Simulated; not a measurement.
Reactions of `C[Si](C)(N)F`.

Computed with an electronic-structure code on PBE0-D4/def2-TZVP structures; ΔE is electronic, products minus reactants. CCSD(T)/CBS is the MP2 limit (def2-TZVPP, def2-QZVPP) plus CCSD(T) − MP2 in def2-TZVPP, frozen cores. This one scheme is used for every species. For Ga, Se outer-core shells are correlated without core-valence functions, which leaves a few kJ/mol of doubt a bond. Scalar relativity is left out up to krypton. One conformer a species, not always the lowest.

Problem. Order these by ΔE at CCSD(T)/CBS, lowest first. (Estimate.)
A. `C[Si](C)(N)F` → `CF` + `C[Si]N`
B. `C[Si](C)(N)F` → `C[SiH2]C(N)F`
C. `C[Si](C)(N)F` + H₂Se → `C[Si](C)(F)[SeH]` + NH₃
D. `C[Si](C)(N)F` + H–F → `C[Si](C)(F)F` + NH₃
E. `C[Si](C)(N)F` + `[GaH3]` → `C[Si](C)(F)[GaH2]` + NH₃
F. `C[Si](C)(N)F` + BH₃ → `B[Si](C)(N)F` + CH₄
G. `C[Si](C)(N)F` + `OBC(F)[SiH3]` → `C[Si](N)(F)BO` + `CC(F)[SiH3]`
H. `C[Si](C)(N)F` → `C[SiH](F)CN`

Solution. D (-90.1 kJ/mol), C (+1.5 kJ/mol), F (+26.3 kJ/mol), E (+68.1 kJ/mol), G (+80.1 kJ/mol), H (+170.2 kJ/mol), B (+370.5 kJ/mol), A (+426.1 kJ/mol).

Largest T1 diagnostic: 0.013, for `C[Si]N`.

Wall-clock times of runs on species here: MP2/def2-QZVPP single point (11 runs), 4 to 44 s each. They ran on 2 to 4 threads of various AMD EPYC, Arm Neoverse and Intel Xeon processors (where recorded), plus one NVIDIA H100 GPU for 3 of the runs. Some shared hosts and GPUs; development build.
